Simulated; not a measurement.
Reactions of H8Si2Sn, SMILES `[SiH3][SnH2][SiH3]`.

Program: an electronic-structure code. Geometries: PBE0-D4/def2-TZVP. ΔE: electronic, gas phase. CCSD(T)/CBS adds triple-zeta CCSD(T) − MP2 to the extrapolated MP2 energy (def2 sets, frozen cores). This one scheme is used for every species. Elements past krypton have def2 core potentials. For In, Sn outer-core shells are correlated without core-valence functions, which leaves a few kJ/mol of doubt a bond. Each species was taken in one conformer, which may not be the lowest.

```csv
reaction,CCSD/CBS(def2) (kcal/mol),CCSD(T)/CBS(def2) (kcal/mol)
`[SiH3][SnH2][SiH3]` + HCl → `[SiH3][SnH2][Cl]` + SiH₄,-15.3,-14.8
`[SiH3][SnH2][SiH3]` + `CCC(Cl)Cl` → `[SiH3]C(Cl)Cl` + `C[CH2][SnH2][SiH3]`,10.8,10.6
`[SiH3][SnH2][SiH3]` + `[AlH3]` → `[AlH2][SiH3]` + `[SiH3][SnH3]`,6.7,6.8
`[SiH3][SnH2][SiH3]` + `C[CH2][InH2]` → `[SiH3][CH2][InH2]` + `[CH3][SnH2][SiH3]`,-4.8,-5.0
`[SiH3][SnH2][SiH3]` + `C[NH][Al]([OH])[F]` → `C[NH][SnH2][SiH3]` + `[OH][Al]([F])[SiH3]`,29.5,28.8
`[SiH3][SnH2][SiH3]` + `N[SiH3]` → `[SiH3][NH][SnH2][SiH3]` + SiH₄,5.7,5.5
`[SiH3][SnH2][SiH3]` + `C[O][Al]([OH])[OH]` → `C[O][Al]([OH])[O][SiH3]` + `[SiH3][SnH3]`,-18.4,-17.5
`[SiH3][SnH2][SiH3]` + `CC1=CO1` → `[SiH3]C1=CO1` + `[CH3][SnH2][SiH3]`,-0.6,-0.9
`[SiH3][SnH2][SiH3]` + `CNC1C=N1` → `C[NH][SnH2][SiH3]` + `[SiH3]C1C=N1`,5.3,5.0
`[SiH3][SnH2][SiH3]` + `CB(C)N[SiH3]` → `[SiH3][NH][SnH2][SiH3]` + `CB(C)[SiH3]`,41.9,41.8
```

Largest T1 diagnostic: 0.029, for `CC1=CO1`, so its coupled-cluster energy is less sure.

Wall times of runs on species here (2 to 15 atoms): PBE0-D4/def2-TZVP relaxation (26 runs), 0.65 s to 4.9 min each on 2 to 4 threads, plus one NVIDIA H100 GPU for 2 of the runs; PBE0-D4/def2-TZVP vibrational analysis (21 runs), 1.5 s to 4.8 min each on 2 to 4 threads, plus one NVIDIA H100 GPU for one of the runs. They ran on various AMD EPYC, Arm Neoverse and Intel Xeon processors (where recorded). Some hosts and some GPUs were shared with other jobs. The program was a development build.
